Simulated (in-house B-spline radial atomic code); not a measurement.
Successive ionisation energies of curium; each step leads to the configuration of the next row (after the last: [Kr] 4d10 4f2). Dirac energy differences include first-order Breit, QED and recoil terms. NIST's values go from ground level to ground level; the uncertainty of those that are theory runs from under 0.1 % in few-electron ions to several per cent in heavy many-electron ones. Computed with a B-spline radial code for spherical atoms: Dirac-Hartree-Fock, average of the configuration, finite nuclei.

| ion | configuration | ionisation energy (eV) | tabulated value (eV) | tabulated kind | computed minus tabulated (eV) | highest orbital | largest mean radius (bohr) |
| --- | --- | --- | --- | --- | --- | --- | --- |
| Cm41+ | [Kr] 4d10 4f9 | 1950.0 | 1890 | tabulated theory | 60.0 | 4f7/2 | 0.31986 |
| Cm42+ | [Kr] 4d10 4f8 | 2024.7 | 1980 | tabulated theory | 44.7 | 4f7/2 | 0.3179 |
| Cm43+ | [Kr] 4d10 4f7 | 2100.4 | 2060 | tabulated theory | 40.4 | 4f7/2 | 0.31638 |
| Cm44+ | [Kr] 4d10 4f6 | 2177.1 | 2160 | tabulated theory | 17.1 | 4f7/2 | 0.31488 |
| Cm45+ | [Kr] 4d10 4f5 | 2254.9 | 2240 | tabulated theory | 14.9 | 4f7/2 | 0.31339 |
| Cm46+ | [Kr] 4d10 4f4 | 2333.7 | 2320 | tabulated theory | 13.7 | 4f7/2 | 0.3119 |
| Cm47+ | [Kr] 4d10 4f3 | 2413.5 | 2410 | tabulated theory | 3.5 | 4f7/2 | 0.31041 |

Where a p, d or f electron is removed, the computed value is a mean over both j, so it misses the tabulated one by a part of the spin-orbit splitting; averaging over terms and missing correlation add to the gap, relatively most at low charge.

Timing: 8 timed runs behind this took 0.54 to 1.9 s of wall time each (median 0.77 s), on one thread (processor not recorded).
